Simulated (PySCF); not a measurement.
This PySCF input asks for the NMR shieldings of SMILES CSc1cc(Cl)oc1C(=O)Br, C6H4BrClO2S; the geometry comes from GFN2-xTB.

```python
import basis_set_exchange as bse
import numpy as np
from pyscf import gto, dft
from pyscf.prop import nmr

atoms = """
C     2.476727   -0.271549   -0.543208
S     1.063437   -0.961312   -1.446318
C    -0.325068   -0.522265   -0.508480
C    -1.475291   -1.350452   -0.474362
C    -2.352805   -0.739898    0.375841
Cl   -3.896885   -1.206770    0.878492
O    -1.853984    0.389852    0.870030
C    -0.610836    0.563622    0.326119
C     0.080326    1.779872    0.590911
O     1.074416    2.219659    0.095340
Br   -0.843990    2.847853    1.962335
H     3.355372   -0.642583   -1.061349
H     2.458325   -0.641317    0.477212
H     2.454405    0.813516   -0.561447
H    -1.608563   -2.270237   -1.003028
"""
names = dict.fromkeys(["C", "S", "Cl", "O", "Br", "H"], "pcSseg-1")
basis = {el: gto.basis.parse(bse.get_basis(n, elements=[el], fmt="nwchem")) for el, n in names.items()}
mol = gto.M(atom=atoms, basis=basis, charge=0, verbose=0)
mf = dft.RKS(mol, xc="PBE0")
mf.grids.level = 2
mf.grids.alignment = dft.numint.BLKSIZE   # the property module wants whole blocks of grid points
mf.conv_tol = 1e-9
mf.kernel()

calc = nmr.RKS(mf)   # GIAO
C = mf.mo_coeff
Co = C[:, mf.mo_occ > 0]
resp = mf.gen_response(singlet=True, hermi=2)
def vind(x):   # induced exchange potential for any number of trial vectors
    d = np.einsum("pi,xij,qj->xpq", C, 2 * x.reshape(-1, C.shape[1], Co.shape[1]), Co, optimize=True)
    return np.einsum("xpq,pi,qj->xij", resp(d - d.transpose(0, 2, 1)), C, Co, optimize=True).ravel()
mo1, _ = nmr.rhf.solve_mo1(calc, with_cphf=vind)
sigma = calc.kernel(mo1)
for i, s in enumerate(sigma):   # ppm
    w = np.linalg.eigvalsh((s + s.T) / 2)
    print("%2d %-2s iso %8.1f  s11 %8.1f  s22 %8.1f  s33 %8.1f" % (i, mol.atom_pure_symbol(i), w.mean(), *w))
```

**Question.** Give the expected output.

**Answer.** 
```
 0 C  iso    164.7  s11    149.0  s22    159.0  s33    186.1
 1 S  iso    500.5  s11    341.4  s22    470.5  s33    689.6
 2 C  iso     35.2  s11    -23.1  s22    -12.4  s33    141.1
 3 C  iso     65.3  s11     -5.0  s22     68.4  s33    132.3
 4 C  iso     30.2  s11    -39.9  s22     52.7  s33     77.9
 5 Cl iso    713.6  s11    482.8  s22    677.0  s33    981.1
 6 O  iso      8.2  s11   -119.7  s22    -15.9  s33    160.3
 7 C  iso     42.8  s11    -16.5  s22     49.3  s33     95.5
 8 C  iso     17.2  s11    -62.6  s22     48.0  s33     66.3
 9 O  iso   -226.2  s11   -675.1  s22   -232.2  s33    228.6
10 Br iso   1600.1  s11    766.1  s22   1250.2  s33   2783.8
11 H  iso     29.6  s11     24.3  s22     26.6  s33     37.9
12 H  iso     29.8  s11     25.6  s22     27.3  s33     36.6
13 H  iso     27.5  s11     20.9  s22     27.1  s33     34.4
14 H  iso     25.1  s11     21.2  s22     25.4  s33     28.7
```

These numbers come from an equivalent density-fitted implementation of the same equations, which agrees with the script to about 0.01 ppm for H and up to a few tenths of a ppm for heavy atoms, so last digits may differ.

Relativistic effects, spin–orbit coupling among them, are left out; they matter for Br and for the light atoms bonded to it.

Size and cost of the density-fitted run: 245 basis functions, 78 s wall time on 1 thread of an Arm Neoverse V1, shared host.
